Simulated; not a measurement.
Reactions of C$_{3}$H$_{4}$IIn (`C#[C][In]([CH3])[I]`).

Isolated molecules relaxed with PBE0-D4/def2-TZVP; ΔE leaves out vibrations. CBS: MP2 limit from def2 TZ/QZ plus the TZ coupled-cluster correction, frozen cores. This one scheme is used for every species, atoms too. For atomizations the MP2-based limit and the directly extrapolated one differ by several kJ/mol either way, and by 10 to 25 for some Ge, Se and Sn compounds, so smaller differences from it don't rank the levels. Functionals use def2-TZVPP. Open shells (•) are unrestricted, without spin–orbit coupling. Spin–orbit coupling would lower the free atoms: a little for C; strongly for I, In. def2 core potentials past Kr. For I, In, Se outer-core shells are correlated without core-valence functions, so the limit isn't a true one: a few kJ/mol of doubt a bond, and 10 to 20 or more in all where bonds break to atoms. Scalar relativity is left out up to krypton. One conformer a species, not always the lowest.

```csv
reaction,CCSD(T)/CBS(def2) (eV)
`C#[C][In]([CH3])[I]` + `[Cl][Al]([Cl])[I]` → `[CH3][In]([I])[I]` + `C#[C][Al]([Cl])[Cl]`,-0.42
`C#[C][In]([CH3])[I]` + `CC(C)=CF` → `C#[C][In]([CH3])[CH3]` + `C/C(I)=C\F`,1.97
`C#[C][In]([CH3])[I]` → 3 C• + 4 H• + I• + In•,?
`C#[C][In]([CH3])[I]` + HI → `[CH3][In]([I])[I]` + acetylene,-1.33
`C#[C][In]([CH3])[I]` + `C[SeH]` → `[CH3][In]([CH3])[I]` + `C#C[SeH]`,0.37
`C#[C][In]([CH3])[I]` + H–F → `[CH3][In]([F])[I]` + acetylene,-0.37
`C#[C][In]([CH3])[I]` → I• + `C#[C][In][CH3]`•,?
`C#[C][In]([CH3])[I]` + CH₄ → `[CH3][In]([CH3])[I]` + acetylene,0.49
`C#[C][In]([CH3])[I]` + acetylene → `C#[C][In]([CH3])[C]#C` + HI,1.34
`C#[C][In]([CH3])[I]` + CH₄ → `C#[C][In]([CH3])[CH3]` + HI,?
```

(1) Fill in the missing values. (Best estimate.)

Largest T1 diagnostic: 0.016, for `C#[C][In][CH3]`•.

## Answers

(1) The calculation gave: `C#[C][In]([CH3])[I]` → 3 C• + 4 H• + I• + In•: +33.93 eV; `C#[C][In]([CH3])[I]` → I• + `C#[C][In][CH3]`•: +3.61 eV; `C#[C][In]([CH3])[I]` + CH₄ → `C#[C][In]([CH3])[CH3]` + HI: +1.91 eV.

Wall-clock times of runs on species here (2 to 12 atoms): PBE0-D4/def2-TZVPP single point (17 runs), 0.15 to 4.2 s each; PBE0-D4/def2-TZVP relaxation (17 runs), 0.76 s to 2.4 min each; PBE0-D4/def2-TZVP vibrational analysis (16 runs), 1.2 s to 3.6 min each; CCSD(T)/def2-TZVPP single point (17 runs), 0.25 s to 12 min each. They ran on 2 to 4 threads of various AMD EPYC, Arm Neoverse and Intel Xeon processors (where recorded). Some hosts were shared with other jobs. The program was a development build.
